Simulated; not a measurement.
CH7BFNOSi can be A, `NC(F)([SiH3])BO`, or B, `CBO[SiH](N)F`.

Gas-phase electronic energies from the program, PBE0-D4/def2-TZVP geometries. CBS: MP2 limit from def2 TZ/QZ plus the TZ coupled-cluster correction, frozen cores. DFT in def2-TZVPP. B3LYP here is the variant with VWN-RPA as its local correlation; programs differ in this. One conformer a species, not always the lowest.

(1) Which is lower in electronic energy at CCSD(T)/CBS, and by how much? (Estimate.)

(2) Give E(B) − E(A) in kJ/mol with B3LYP-D4, ωB97M-V, HF/def2-TZVPP, MP2/def2-TZVPP, PBE0-D4, B2PLYP, r2SCAN-D4. (Best estimate.)

Largest T1 diagnostic: 0.013.

## Answers

(1) The program gave: B, by 481.0 kJ/mol.

(2) The calculation gave: B3LYP-D4 -464.1, ωB97M-V -466.9, HF/def2-TZVPP -511.2, MP2/def2-TZVPP -489.9, PBE0-D4 -451.2, B2PLYP -478.8, r2SCAN-D4 -467.1. None reverses the order clearly.

From PBE to PBE0 (25 % exact exchange), in def2-TZVPP and without D4, E(B) − E(A) moves by −22.0 kJ/mol. In def2-TZVPP, CCSD(T) changes the Hartree–Fock value by +38.3 kJ/mol (the triples alone add +8.0 kJ/mol) and MP2 changes it by +21.3 kJ/mol.

Wall-clock times of runs on species here (13 atoms): PBE0-D4/def2-TZVPP single point (2 runs), 1.9 to 2.2 s each; PBE0-D4/def2-TZVP relaxation (2 runs), 22 to 32 s each. They ran on one NVIDIA H100 GPU, with 2 threads of AMD EPYC 7R13. The hosts and some GPUs were shared with other jobs. The program was a development build.
